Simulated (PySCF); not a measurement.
PySCF job for Ga(Cl)2(OH)(NH3) (Cl2GaH4NO), SMILES N.[OH][Ga]([Cl])[Cl] (of its parts, which are bonded in the computed structure), neutral, multiplicity 1, B3LYP-D3(BJ)/def2-SVP. Geometry: B3LYP-D3(BJ)/def2-SVP. The structure was generated by enumeration; whether it is a known compound was not checked. Other conformers were not sampled.

```python
import numpy as np
from pyscf import gto, scf, dft, df
from pyscf.hessian import thermo

mol = gto.M(
    atom='''
    Ga   -0.17696824   -0.16654622   -0.00000000
    Cl    0.04973769    0.97614607    1.84799897
    Cl    0.04973771    0.97614607   -1.84799897
    O    -1.27670483   -1.59626485   -0.00000001
    H    -2.21923779   -1.39061595   -0.00000001
    N     1.53957570   -1.32388681    0.00000002
    H     1.23865953   -2.30254262    0.00000002
    H     2.10606035   -1.14777426   -0.83279168
    H     2.10606034   -1.14777425    0.83279172
    ''',
    basis='def2-SVP',
    charge=0,
    spin=0,
    max_memory=1600,
    verbose=3,
)
mf = dft.RKS(mol, xc='b3lyp').density_fit(auxbasis='def2-universal-jkfit')
mf.disp = 'd3bj'
mf.grids.level = 3
mf.conv_tol = 1e-11
mf.max_cycle = 100
mf.kernel()

# [left out here: the lines that compute and print the analytic Hessian (its translational invariance restored by hand, since the grid's response is missing), thermochemistry and intensities]
```

Log of the run:

```
converged SCF energy = -2977.27592723

WARN: DFTD3 does not support analytical Hessian, using finite difference


WARN: Mole.unit (angstrom) is changed to Bohr

Mode                                 0                   1                   2
Irrep
Freq [cm^-1]                      104.0760            116.5702            129.9252
Reduced mass [au]                   3.1944              5.0658             11.0732
Force const [Dyne/A]                0.0204              0.0406              0.1101
Char temp [K]                     149.7423            167.7186            186.9334
Normal mode                   x     y     z       x     y     z       x     y     z
       0  Ga                 0.00 -0.00 -0.02   -0.03  0.01 -0.00   -0.04 -0.05 -0.00
       1  Cl                 0.05 -0.02 -0.01    0.03 -0.05  0.04    0.04  0.04 -0.07
       2  Cl                -0.05  0.02 -0.01    0.03 -0.05 -0.04    0.04  0.04  0.07
       3   O                 0.00 -0.00 -0.04   -0.06  0.04 -0.00   -0.04 -0.04 -0.00
       4   H                 0.00 -0.00 -0.28   -0.06  0.08 -0.00   -0.04 -0.02 -0.00
       5   N                -0.00 -0.00  0.17    0.05  0.13  0.00    0.03  0.05  0.00
       6   H                -0.00 -0.00  0.21    0.21  0.09  0.00    0.17  0.01  0.00
       7   H                 0.12 -0.07  0.24    0.03  0.22 -0.00    0.01  0.13  0.00
       8   H                -0.12  0.07  0.24    0.03  0.22  0.00    0.01  0.13 -0.00
Mode                                 3                   4                   5
Irrep
Freq [cm^-1]                      147.5235            158.6296            180.7189
Reduced mass [au]                   1.1383              1.6403              6.9129
Force const [Dyne/A]                0.0146              0.0243              0.1330
Char temp [K]                     212.2535            228.2327            260.0143
Normal mode                   x     y     z       x     y     z       x     y     z
       0  Ga                 0.00  0.00 -0.02   -0.00 -0.00 -0.04    0.06 -0.03 -0.00
       1  Cl                -0.01 -0.02 -0.00   -0.01 -0.03 -0.01   -0.04  0.01 -0.01
       2  Cl                 0.01  0.02 -0.00    0.01  0.03 -0.01   -0.04  0.01  0.01
       3   O                 0.00 -0.00  0.05   -0.00 -0.00  0.11   -0.11  0.10  0.00
       4   H                 0.00 -0.00  0.22   -0.00 -0.00  0.62   -0.08  0.27  0.00
       5   N                -0.00 -0.00  0.02    0.00  0.00  0.04    0.07 -0.01  0.00
       6   H                -0.00 -0.00  0.56    0.00  0.00 -0.15    0.14 -0.03  0.00
       7   H                -0.23 -0.39 -0.22    0.20  0.11  0.19    0.06  0.03  0.00
       8   H                 0.23  0.39 -0.22   -0.20 -0.11  0.19    0.06  0.03 -0.00
Mode                                 6                   7                   8
Irrep
Freq [cm^-1]                      215.5717            372.6638            405.0522
Reduced mass [au]                   2.0882             31.3872              4.6806
Force const [Dyne/A]                0.0572              2.5682              0.4525
Char temp [K]                     310.1597            536.1803            582.7799
Normal mode                   x     y     z       x     y     z       x     y     z
       0  Ga                -0.00  0.00 -0.02    0.00  0.05  0.00    0.04 -0.03 -0.00
       1  Cl                -0.02 -0.02 -0.01   -0.01 -0.06 -0.09    0.00 -0.00 -0.00
       2  Cl                 0.02  0.02 -0.01   -0.01 -0.06  0.09    0.00 -0.00  0.00
       3   O                 0.00 -0.00  0.17    0.03  0.04  0.00    0.00 -0.00  0.00
       4   H                 0.00 -0.00 -0.67    0.02  0.02 -0.00    0.00 -0.00 -0.00
       5   N                -0.00 -0.00 -0.02   -0.00  0.02 -0.00   -0.18  0.12 -0.00
       6   H                -0.00  0.00 -0.05   -0.05  0.03  0.00   -0.20  0.13 -0.00
       7   H                 0.00  0.03 -0.01    0.01 -0.01  0.00   -0.19  0.13 -0.01
       8   H                -0.00 -0.03 -0.01    0.01 -0.01 -0.00   -0.19  0.13  0.01
Mode                                 9                  10                  11
Irrep
Freq [cm^-1]                      414.2928            654.3307            654.6966
Reduced mass [au]                  28.8680              1.4475              1.2261
Force const [Dyne/A]                2.9193              0.3651              0.3096
Char temp [K]                     596.0750            941.4362            941.9627
Normal mode                   x     y     z       x     y     z       x     y     z
       0  Ga                 0.00 -0.00  0.07   -0.01 -0.00 -0.00    0.00  0.00 -0.02
       1  Cl                -0.01 -0.05 -0.08   -0.00 -0.00  0.00    0.00 -0.00  0.00
       2  Cl                 0.01  0.05 -0.08   -0.00 -0.00 -0.00   -0.00  0.00  0.00
       3   O                 0.00 -0.00 -0.00    0.08  0.07  0.00   -0.00 -0.00  0.01
       4   H                 0.00 -0.00  0.05    0.05 -0.05  0.00   -0.00  0.00  0.06
       5   N                -0.00  0.00  0.02   -0.06 -0.08  0.00    0.00  0.00  0.11
       6   H                -0.00  0.00 -0.01    0.57 -0.27 -0.00   -0.00  0.00 -0.19
       7   H                -0.05  0.04 -0.01   -0.16  0.33  0.02   -0.49  0.34 -0.16
       8   H                 0.05 -0.04 -0.01   -0.16  0.32 -0.02    0.49 -0.34 -0.16
Mode                                12                  13                  14
Irrep
Freq [cm^-1]                      688.7281            807.5724           1190.8677
Reduced mass [au]                   5.4893              1.1015              1.2082
Force const [Dyne/A]                1.5341              0.4233              1.0095
Char temp [K]                     990.9264           1161.9169           1713.3934
Normal mode                   x     y     z       x     y     z       x     y     z
       0  Ga                 0.03  0.04  0.00   -0.01 -0.00 -0.00    0.00 -0.00 -0.00
       1  Cl                -0.00 -0.00 -0.00    0.00 -0.00  0.00    0.00 -0.00  0.00
       2  Cl                -0.00 -0.00  0.00    0.00 -0.00 -0.00    0.00 -0.00 -0.00
       3   O                -0.12 -0.16 -0.00    0.04 -0.05 -0.00   -0.00  0.00 -0.00
       4   H                -0.09 -0.01 -0.00    0.24  0.92  0.00   -0.00 -0.03  0.00
       5   N                -0.02 -0.03 -0.00   -0.02 -0.00  0.00   -0.09  0.07  0.00
       6   H                 0.26 -0.12  0.00    0.02 -0.01 -0.00    0.51 -0.14  0.00
       7   H                -0.06  0.14  0.01   -0.01  0.00  0.00    0.33 -0.37  0.16
       8   H                -0.06  0.14 -0.01   -0.01  0.00 -0.00    0.33 -0.37 -0.16
Mode                                15                  16                  17
Irrep
Freq [cm^-1]                     1609.0628           1612.6922           3448.4085
Reduced mass [au]                   1.0562              1.0576              1.0269
Force const [Dyne/A]                1.6112              1.6206              7.1948
Char temp [K]                    2315.0831           2320.3051           4961.4921
Normal mode                   x     y     z       x     y     z       x     y     z
       0  Ga                 0.00  0.00 -0.00    0.00  0.00  0.00    0.00 -0.00  0.00
       1  Cl                -0.00  0.00 -0.00   -0.00  0.00  0.00   -0.00  0.00  0.00
       2  Cl                -0.00  0.00  0.00    0.00 -0.00  0.00   -0.00  0.00 -0.00
       3   O                 0.00 -0.00 -0.00    0.00 -0.00  0.00   -0.00 -0.00  0.00
       4   H                 0.00 -0.00 -0.00   -0.00 -0.00  0.00   -0.00 -0.00 -0.00
       5   N                 0.04  0.05 -0.00    0.00  0.00  0.06    0.03 -0.03  0.00
       6   H                 0.29 -0.04  0.00    0.00 -0.00 -0.74    0.20  0.58  0.00
       7   H                -0.42 -0.33 -0.38   -0.05 -0.44 -0.07   -0.29 -0.11  0.45
       8   H                -0.42 -0.33  0.38    0.05  0.44 -0.07   -0.29 -0.11 -0.45
Mode                                18                  19                  20
Irrep
Freq [cm^-1]                     3573.0242           3582.2458           3867.7909
Reduced mass [au]                   1.0934              1.0936              1.0672
Force const [Dyne/A]                8.2241              8.2681              9.4060
Char temp [K]                    5140.7863           5154.0541           5564.8900
Normal mode                   x     y     z       x     y     z       x     y     z
       0  Ga                -0.00  0.00 -0.00   -0.00  0.00 -0.00   -0.00  0.00  0.00
       1  Cl                 0.00  0.00  0.00   -0.00 -0.00 -0.00    0.00  0.00  0.00
       2  Cl                 0.00  0.00 -0.00    0.00  0.00 -0.00    0.00  0.00 -0.00
       3   O                 0.00  0.00  0.00   -0.00  0.00 -0.00   -0.06  0.01  0.00
       4   H                -0.00  0.00  0.00    0.00 -0.00  0.00    0.95 -0.19 -0.00
       5   N                 0.05  0.06  0.00    0.00  0.00 -0.08    0.00 -0.00  0.00
       6   H                -0.21 -0.71  0.00   -0.00 -0.00 -0.01    0.00 -0.00 -0.00
       7   H                -0.23 -0.07  0.35   -0.38 -0.12  0.55   -0.00  0.00 -0.00
       8   H                -0.23 -0.07 -0.35    0.38  0.12  0.55   -0.00  0.00  0.00
temperature 298.1500 [K]
pressure 101325.00 [Pa]
Rotational constants [GHz] 2.28249 1.57870 1.30135
Symmetry number 1
Zero-point energy (ZPE) 0.05453 [Eh]   143159.766 [J/mol]
                           tot       elec      trans        rot        vib
Entropy [J/mol/K]       390.360      0.000    173.135    119.738     97.487
Cv [J/mol/K]            114.280      0.000     12.472     12.472     89.337
Cp [J/mol/K]            122.595      0.000     20.786     12.472     89.337
Internal energy [J/mol]                      3718.434   3718.434 158735.322
Internal energy [Eh]   -2977.21264  -2977.27593
Enthalpy [J/mol]                             6197.391   3718.434 158735.322
Enthalpy [Eh]          -2977.21169
Gibbs free energy [J/mol]                  -45422.883 -31981.493 129669.649
Gibbs free energy [Eh] -2977.25602
static polarisability / bohr^3: [[46.143  0.885 -0.   ]
 [ 0.887 50.497 -0.   ]
 [ 0.    -0.    58.612]]
largest difference of analytic and finite-field dipole derivatives / e: 0.001079725684853372
mode   freq/cm-1   IR/(km/mol)   Raman/(A^4/amu)   depolarisation
   1      104.08         0.012             1.265            0.750
   2      116.57        10.287             1.014            0.745
   3      129.93         0.751             1.947            0.729
   4      147.52         0.883             0.446            0.750
   5      158.63        10.834             2.037            0.750
   6      180.72        37.428             1.093            0.582
   7      215.57       120.870             0.425            0.750
   8      372.66        17.745             9.377            0.087
   9      405.05         7.926             2.139            0.047
  10      414.29        81.074             2.287            0.750
  11      654.33         2.147             1.317            0.485
  12      654.70        48.978             1.041            0.750
  13      688.73       128.549             5.644            0.108
  14      807.57        93.026             1.208            0.747
  15     1190.87       218.395             0.076            0.279
  16     1609.06        23.360             6.945            0.742
  17     1612.69        24.432             6.489            0.750
  18     3448.41        24.613            86.239            0.002
  19     3573.02        66.144            36.092            0.747
  20     3582.25        58.030            36.139            0.750
  21     3867.79        61.802           110.075            0.267
max |gradient| / (hartree/bohr): 6.837333512978383e-05
APT charges: [ 1.6526 -0.5909 -0.5909 -0.8367  0.2658 -0.5531  0.2217  0.2159  0.2159]
```

Self-consistency was reached.
